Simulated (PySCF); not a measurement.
Ranking problems on computed properties.

All species are isolated and taken at one optimised geometry, non-relativistic unless stated; the electronic structure was computed with PySCF and density fitting.

The conformers computed, where there is a choice (atom-mapped SMILES and torsion angles):
- `[CH3:1][O:2][c:3]1[cH:4][cH:5][cH:6][c:7]([F:8])[p:9]1`: C1–O2–C3–C4 180°
- `[CH3:1][CH2:2][N:3]([C:4]#[P:5])[CH2:6][CH3:7]`: C1–C2–N3–C4 -73°, C2–N3–C6–C7 -89°
- `[CH3:1][S:2][Si@:3]([CH3:4])([OH:5])[SH:6]`: C1–S2–Si3–C4 63°, H–O5–Si3–S2 -76°, H–S6–Si3–S2 -26°

The conformers of `CC1=CCCP1N` aren't listed.

Question: Rank by static isotropic polarisability, lowest first (CAM-B3LYP/def2-SVPD at GFN2-xTB geometries).
A. `[SiH3][C@@H]1CC[PH2+]1`
B. `CCN(C#P)CC`
C. `CC1=CCCP1N`
D. `COc1cccc(F)p1`
E. `C=[N+](C)C`
F. `C1=C(F)P1`

Answer: E (40.4 au), F (46.2 au), A (75.2 au), C (89.3 au), B (96.4 au), D (99.0 au).

Give the two extremes of that set as polarisability volumes in Å³.

`C=[N+](C)C`: 5.98 Å³; `COc1cccc(F)p1`: 14.67 Å³.

Question: Rank by lowest singlet excitation, highest first (TDDFT CAM-B3LYP/def2-SVPD at GFN2-xTB geometries).
A. `C=[N+](C)C`
B. `COc1cccc(F)p1`
C. `c1cccc2c1C2`
D. `CCN(C#P)CC`
E. `FC1=CP1`
F. `[SiH3][C@@H]1CC[PH2+]1`
G. `C1CP(C(C)=C1)N`

Answer: A (7.63 eV), F (6.84 eV), G (5.64 eV), C (5.34 eV), E (5.07 eV), B (4.54 eV), D (3.14 eV).

Give the two extremes of that set as wavelengths.

`CCN(C#P)CC`: 395 nm; `C=[N+](C)C`: 162 nm.

Question: Rank by lowest triplet excitation (Tamm–Dancoff), lowest first (TDA CAM-B3LYP/def2-SVPD at GFN2-xTB geometries).
A. `CCN(C#P)CC`
B. `C[N+](=C)C`
C. `c1ccc2c(c1)C2`
D. `CS[Si@](C)(O)S`
E. `CC1P(N)CCC=1`
F. `COC1=CC=CC(F)=P1`
G. `[SiH3][C@@H]1CC[PH2+]1`

Answer: A (2.78 eV), F (3.19 eV), C (4.06 eV), E (4.20 eV), B (4.76 eV), D (5.32 eV), G (6.40 eV).

Question: Rank by electronic spatial extent ⟨r²⟩ about the centre of nuclear charge, highest first (CAM-B3LYP/def2-SVPD at GFN2-xTB geometries).
A. `c1ccc2c(c1)C2`
B. `FC1=CP1`
C. `C=[N+](C)C`
D. `COC1=CC=CC(F)=P1`
E. `CCN(C#P)CC`

Answer: D (1386 bohr²), E (1108 bohr²), A (604 bohr²), B (331 bohr²), C (285 bohr²).

By how much do the two ends of that ranking differ?

By 1101 bohr², between `COc1cccc(F)p1` and `C=[N+](C)C`.

Question: Rank by smallest rotational constant, highest first (GFN2-xTB).
A. `C=[N+](C)C`
B. `COc1cccc(F)p1`
C. `[SiH3][C@@H]1CC[PH2+]1`
D. `FC1=CP1`
E. `CCN(C#P)CC`

Answer: A (5.065 GHz), D (3.574 GHz), C (1.779 GHz), E (1.135 GHz), B (0.782 GHz).

Question: Rank by HOMO–LUMO gap, highest first (CAM-B3LYP/def2-SVPD at GFN2-xTB geometries).
A. `C=[N+](C)C`
B. `CC1=CCCP1N`
C. `COc1cccc(F)p1`
D. `[PH2+]1[C@H]([SiH3])CC1`
E. `CCN(C#P)CC`
F. `c1cccc2Cc21`

Answer: A (10.48 eV), D (10.24 eV), B (8.89 eV), F (8.74 eV), C (7.57 eV), E (7.28 eV).

Time and hardware: 8 timed runs behind this (TDDFT CAM-B3LYP/def2-SVPD; inputs of 6 to 17 atoms) took 5.6 s to 2 min of wall time each (median 40 s), on one thread of various AMD EPYC, Arm Neoverse and Intel Xeon processors (where recorded). Some hosts were shared with other jobs, which can slow a run.
